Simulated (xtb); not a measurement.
xtb input (GFN2-xTB):

```bash
xtb mol.xyz --gfn 2 --ohess tight --chrg -1 --uhf 1
```
mol.xyz:
```
6

C     -0.95911469    -0.02094581    -0.06882607
Si     0.79959009     0.01561518     0.01000108
H     -1.58470337     0.80740376    -0.12175801
H     -1.48259436    -0.94144963    -0.01319617
H      1.63352759    -1.14790883     0.10770505
H      1.57196286     1.24048459     0.05186724
```

End of the output:

```
   ------------------------------------------------------------------------
       1    273.73    -0.46886 ( 99.89%)    -0.55226 (  0.11%)    -0.46895
   ------------------------------------------------------------------------

   temp. (K)  partition function   enthalpy   heat capacity  entropy
                                   cal/mol     cal/K/mol   cal/K/mol   J/K/mol
 298.15  VIB   1.69                  694.759      6.429      3.377
         ROT  0.711E+04              888.752      2.981     20.608
         INT  0.120E+05             1583.511      9.410     23.985
         TR   0.284E+27             1481.254      4.968     37.263
         TOT                        3064.7651    14.3782    61.2478   256.2608

       T/K    H(0)-H(T)+PV         H(T)/Eh          T*S/Eh         G(T)/Eh
   ------------------------------------------------------------------------
    298.15    0.488401E-02    0.399323E-01    0.291008E-01    0.108315E-01
   ------------------------------------------------------------------------

         :::::::::::::::::::::::::::::::::::::::::::::::::::::
         ::                  THERMODYNAMIC                  ::
         :::::::::::::::::::::::::::::::::::::::::::::::::::::
         :: total free energy          -5.938036332119 Eh   ::
         ::.................................................::
         :: total energy               -5.948867845683 Eh   ::
         :: zero point energy           0.035048309672 Eh   ::
         :: G(RRHO) w/o ZPVE           -0.024216796109 Eh   ::
         :: G(RRHO) contrib.            0.010831513564 Eh   ::
         :::::::::::::::::::::::::::::::::::::::::::::::::::::

optimized geometry written to: xtbopt.xyz

           -------------------------------------------------
          | TOTAL ENERGY               -5.948867845683 Eh   |
          | TOTAL ENTHALPY             -5.908935521932 Eh   |
          | TOTAL FREE ENERGY          -5.938036332119 Eh   |
          | GRADIENT NORM               0.000199240120 Eh/α |
          | HOMO-LUMO GAP               3.081457818959 eV   |
           -------------------------------------------------

------------------------------------------------------------------------
------------------------------------------------------------------------
 total:
 SCF:
 ANC optimizer:
 analytical hessian:
Note: The following floating-point exceptions are signalling: IEEE_UNDERFLOW_FLAG IEEE_DENORMAL
normal termination of xtb
```
